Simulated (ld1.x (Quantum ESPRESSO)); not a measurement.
# Logarithmic derivatives: Ti, ultrasoft

```
Element                 : Ti (Z = 22)
Generator               : ld1.x (Quantum ESPRESSO) 7.5
Type                    : ultrasoft
Functional              : PBE
Relativity              : scalar-relativistic
Frozen core             : [Ar]
Valence charge          : 4
Reference configuration : 3d2 4s2 4p0
Partial waves           : 4s (bound): rcut 2.10, rcutus 2.90 bohr; 4s channel at 0.3 Ry: rcut 2.10, rcutus 2.90 bohr; 4p (bound, empty): rcut 3.00, rcutus 4.10 bohr; 4p channel at 4.6 Ry: rcut 3.00, rcutus 4.10 bohr; 3d (bound): rcut 2.00, rcutus 2.45 bohr; 3d channel at 0.35 Ry: rcut 2.00, rcutus 2.45 bohr
Local potential         : all-electron potential smoothed inside 2.00 bohr (lloc = -1)
Core correction         : none
Augmentation charge     : PSQ, inside the norm-conserving radii
```

The phase is arctan(r·u′/u) with u = r·R(r), unwrapped; energies in Ry, scanned from -2 to 5 Ry. A pole is an energy at which the radial function vanishes at the test radius. The pseudo phase is shifted by a multiple of π to meet the all-electron one at the reference energy, and phase errors are pseudo minus all-electron; the curves can meet again beyond the range given. Levels narrower than the energy grid can be missing from the lists of poles.

Task: For each channel, where are the poles, and over which energies does the pseudopotential scatter like the atom?

Result:

```json
{"channel": "s", "radius (bohr)": "4.44", "reference energy (Ry)": "-0.33", "poles, all-electron": "-0.03, 2.43", "poles, pseudo": "-0.03, 0.81, 2.44", "unbroken range about the reference energy with phases within 0.05 rad": "below 0.8", "phase error 1 Ry above the reference energy (rad)": "-0.002"}
{"channel": "p", "radius (bohr)": "4.44", "reference energy (Ry)": "-0.11", "poles, all-electron": "0.41, 2.96", "poles, pseudo": "0.38, 2.78", "unbroken range about the reference energy with phases within 0.05 rad": "below 0.8", "phase error 1 Ry above the reference energy (rad)": "-0.075"}
{"channel": "d", "radius (bohr)": "4.44", "reference energy (Ry)": "-0.31", "poles, all-electron": "-0.28, 1.25, 3.85", "poles, pseudo": "-0.28, 1.25, 3.83", "unbroken range about the reference energy with phases within 0.05 rad": "the whole range", "phase error 1 Ry above the reference energy (rad)": "-0.000"}
```

Phases in the d channel:

```csv
E (Ry),all-electron,pseudo
-2.00,1.412,1.412
-1.76,1.401,1.401
-1.52,1.388,1.388
-1.28,1.371,1.371
-1.04,1.349,1.349
-0.80,1.315,1.315
-0.56,1.251,1.251
-0.32,-0.927,-0.927
-0.08,-1.918,-1.918
0.16,-2.180,-2.180
0.40,-3.115,-3.114
0.64,-4.251,-4.251
0.88,-4.547,-4.547
1.12,-4.668,-4.668
1.36,-4.744,-4.745
1.60,-4.812,-4.812
1.84,-4.896,-4.897
2.08,-5.052,-5.056
2.32,-5.625,-5.652
2.56,-7.187,-7.208
2.80,-7.587,-7.592
3.04,-7.710,-7.713
3.28,-7.772,-7.774
3.52,-7.813,-7.814
3.76,-7.844,-7.845
4.00,-7.871,-7.872
4.24,-7.898,-7.899
4.48,-7.928,-7.929
4.72,-7.968,-7.967
4.96,-8.028,-8.025
```

Cost: the calculation behind this took 1.3 s of wall time on one thread (processor not recorded).
